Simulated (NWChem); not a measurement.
System: Al2H4O4Br2; SMILES of its parts [OH][Al]([OH])[Br].[OH][Al]([OH])[Br]

Input file for NWChem:

```
start job
memory heap 200 mb stack 900 mb global 1100 mb
geometry units angstroms noautosym nocenter noautoz
  Al     1.688997    -0.057409     0.145466
  Al    -1.687858     0.053537    -0.159013
  Br     0.055127     1.763293    -0.004859
  O      2.290088    -0.113174     1.731533
  H      3.223118    -0.032570     1.936848
  O      2.732662    -0.062241    -1.189517
  H      2.518539    -0.011116    -2.120939
  Br    -0.053611    -1.763867    -0.009908
  O     -2.730965     0.074734     1.175862
  H     -2.517781     0.046034     2.108293
  O     -2.290624     0.085122    -1.745188
  H     -3.228537     0.085194    -1.943861
end
basis spherical
  Al library sto-3g
  Br library sto-3g
  O library sto-3g
  H library sto-3g
end
dft
  xc b3lyp
  iterations 150
end
property
  response 1 0.0773
end
task dft property
```

Parts of the log:

```
             Northwest Computational Chemistry Package (NWChem) 7.3.0
             --------------------------------------------------------

                             Geometry "geometry" -> ""
                             -------------------------

 Output coordinates in angstroms (scale by  1.889725989 to convert to a.u.)

  No.       Tag          Charge          X              Y              Z
 ---- ---------------- ---------- -------------- -------------- --------------
    1 Al                  13.0000     1.68899700    -0.05740900     0.14546600
    2 Al                  13.0000    -1.68785800     0.05353700    -0.15901300
    3 Br                  35.0000     0.05512700     1.76329300    -0.00485900
    4 O                    8.0000     2.29008800    -0.11317400     1.73153300
    5 H                    1.0000     3.22311800    -0.03257000     1.93684800
    6 O                    8.0000     2.73266200    -0.06224100    -1.18951700
    7 H                    1.0000     2.51853900    -0.01111600    -2.12093900
    8 Br                  35.0000    -0.05361100    -1.76386700    -0.00990800
    9 O                    8.0000    -2.73096500     0.07473400     1.17586200
   10 H                    1.0000    -2.51778100     0.04603400     2.10829300
   11 O                    8.0000    -2.29062400     0.08512200    -1.74518800
   12 H                    1.0000    -3.22853700     0.08519400    -1.94386100

 Effective nuclear repulsion energy (a.u.)    1261.0382235312

                              NWChem Property Module
                              ----------------------

                                 NWChem DFT Module
                                 -----------------

 Summary of "ao basis" -> "ao basis" (spherical)
 ------------------------------------------------------------------------------
       Tag                 Description            Shells   Functions and Types
 ---------------- ------------------------------  ------  ---------------------
 Al                          sto-3g                  5        9   3s2p
 Br                          sto-3g                  8       18   4s3p1d
 O                           sto-3g                  3        5   2s1p
 H                           sto-3g                  1        1   1s

            General Information
            -------------------
          SCF calculation type: DFT
          Wavefunction type:  closed shell.
          No. of atoms     :    12
          No. of electrons :   132
           Alpha electrons :    66
            Beta electrons :    66
          Charge           :     0
          Spin multiplicity:     1
          Use of symmetry is: off; symmetry adaption is: off
          Maximum number of iterations: 150
          AO basis - number of functions:    78
                     number of shells:    42
          Convergence on energy requested:  1.00D-06
          Convergence on density requested:  1.00D-05
          Convergence on gradient requested:  5.00D-04

              XC Information
              --------------
                         B3LYP Method XC Potential
                     Hartree-Fock (Exact) Exchange  0.200
                        Slater Exchange Functional  0.800 local
                    Becke 1988 Exchange Functional  0.720 non-local
              Lee-Yang-Parr Correlation Functional  0.810
                  VWN I RPA Correlation Functional  0.190 local

             Grid Information
             ----------------
          Grid used for XC integration:  medium
          Radial quadrature: Mura-Knowles
          Angular quadrature: Lebedev.
          Tag              B.-S. Rad. Rad. Pts. Rad. Cut. Ang. Pts.
          ---              ---------- --------- --------- ---------
          Al                  1.25       88          12.0       590
          Br                  1.15      112          10.0       590
          O                   0.60       49          11.0       434
          H                   0.35       45          12.0       434
          Grid pruning is: on
          Number of quadrature shells:   776
          Spatial weights used:  Erf1

      Superposition of Atomic Density Guess
      -------------------------------------

 Sum of atomic energies:       -5863.99974606

      Non-variational initial energy
      ------------------------------

 Total energy =   -5863.843031
 1-e energy   =  -10732.189903
 2-e energy   =    3607.308648
 HOMO         =      -0.247175
 LUMO         =       0.242674

   convergence    iter        energy       DeltaE   RMS-Dens  Diis-err
 ---------------- ----- ----------------- --------- --------- ---------
 d= 0,ls=0.0,diis     1  -5870.0475234368 -7.13D+03  4.29D-02  1.70D+00
 d= 0,ls=0.0,diis     2  -5869.8084519919  2.39D-01  2.78D-02  3.62D+00
 d= 0,ls=0.0,diis     3  -5870.3684969084 -5.60D-01  4.37D-03  2.40D-02
 d= 0,ls=0.0,diis     4  -5870.3721980456 -3.70D-03  1.54D-03  1.06D-02
 d= 0,ls=0.0,diis     5  -5870.3740307407 -1.83D-03  2.48D-04  1.09D-04
  Resetting Diis
 d= 0,ls=0.0,diis     6  -5870.3740560617 -2.53D-05  4.25D-05  5.68D-06
 d= 0,ls=0.0,diis     7  -5870.3740572418 -1.18D-06  5.06D-06  3.04D-08
 d= 0,ls=0.0,diis     8  -5870.3740572439 -2.07D-09  2.67D-06  2.62D-08

[...]

 DFT Linear Response polarizability / au
 Frequency  =       0.0773000 / au
 Wavelength =     589.4353558 / nm
              X              Y              Z
 -----------------------------------------------
 X      59.7575207     -0.2616309      1.8246541
 Y      -0.2616372     34.5993979     -0.5292871
 Z       1.8246518     -0.5292904     40.9432662
 -----------------------------------------------
 Eigenvalues =      59.9366671     34.5550502     40.8084674
 Isotropic   =      45.1000616
 Anisotropic =      22.9043634
 -----------------------------------------------

 Magnetic Dipole Response Matrix (nonzero elements):
```

Level: B3LYP/STO-3G. STO-3G and 3-21G are far too small for this property and stand as cheap habits. Coordinates come from a PBE0/def2-SVP optimisation. No frequency run checked for a minimum.
